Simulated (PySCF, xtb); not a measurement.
C4H8O2S, SMILES O=S1(=O)CCCC1. The values are those of a single conformer.

Harmonic wavenumbers (cm⁻¹) from GFN2-xTB in xtb at its own minimum, in rising order: 60, 219, 296, 315, 361, 394, 491, 507, 646, 716, 793, 847, 904, 934, 941, 1010, 1032, 1083, 1114, 1129, 1169, 1183, 1226, 1230, 1257, 1313, 1328, 1426, 1431, 1472, 1481, 2981, 2990, 2996, 3000, 3036, 3039, 3058, 3060.

Q: What does PySCF with PBE0-D3(BJ)/def2-SVP give at its own minimum? (An estimate is asked for; the answer gives what the named calculation found.)

A: 43, 234, 304, 347, 377, 434, 508, 561, 669, 726, 791, 895, 903, 915, 976, 990, 1060, 1069, 1132, 1177, 1208, 1211, 1269, 1283, 1334, 1360, 1376, 1426, 1433, 1455, 1473, 3080, 3083, 3104, 3115, 3145, 3151, 3193, 3198. Paired by order, the mean absolute difference is 44 cm⁻¹ and the zero-point energies are 75.0 and 77.2 kcal/mol.
